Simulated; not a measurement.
Fr I, configuration [Rn] 7s1. All-electron calculation, Dirac Kohn-Sham, PBEsol, spin-unpolarised, spherical densities, finite nucleus; Fermi nuclear charge, rms radius 5.6951 fm. Program: a radial shooting solver on a logarithmic mesh with Libxc functionals.

Normalised radial functions P(r) = r R(r) (large component), r in bohr:

r           5d5/2    6s1/2    6p3/2
0.001546   0.0000   0.0651   0.0018
0.002538   0.0001   0.0855   0.0044
0.004135   0.0006   0.1031   0.0103
0.006791   0.0023   0.1063   0.0233
0.01106    0.0086   0.0738   0.0484
0.01817    0.0301  -0.0153   0.0883
0.02983    0.0931  -0.1332   0.1235
0.0486     0.2298  -0.1430   0.0903
0.0798     0.3986   0.0841  -0.0681
0.13       0.2978   0.2185  -0.1690
0.2135    -0.3149  -0.1884   0.0919
0.3478    -0.5427  -0.1802   0.2069
0.5711     0.4513   0.4712  -0.2862
0.9378     1.1240  -0.1402  -0.1566
1.528      0.6037  -0.8959   0.6022
2.509      0.1045  -0.4904   0.6709
4.087      0.0046  -0.0731   0.2449
6.711      0.0000  -0.0021   0.0298
10.93      0.0000  0.0000   0.0008
17.95      0.0000  0.0000   0.0000

5d5/2: eigenvalue -55.246 eV, 2 radial nodes at r = 0.171, 0.476 bohr, <r> = 1.05 bohr, 90 % of the charge inside 1.55 bohr. 6s1/2: eigenvalue -28.291 eV, 5 radial nodes at r = 0.0170, 0.0691, 0.178, 0.395, 0.882 bohr, <r> = 1.77 bohr, 90 % of the charge inside 2.54 bohr. 6p3/2: eigenvalue -11.040 eV, 4 radial nodes at r = 0.0667, 0.188, 0.440, 1.04 bohr, <r> = 2.35 bohr, 90 % of the charge inside 3.46 bohr.

Timing: the calculation behind this took 0.24 s on one thread (processor not recorded).
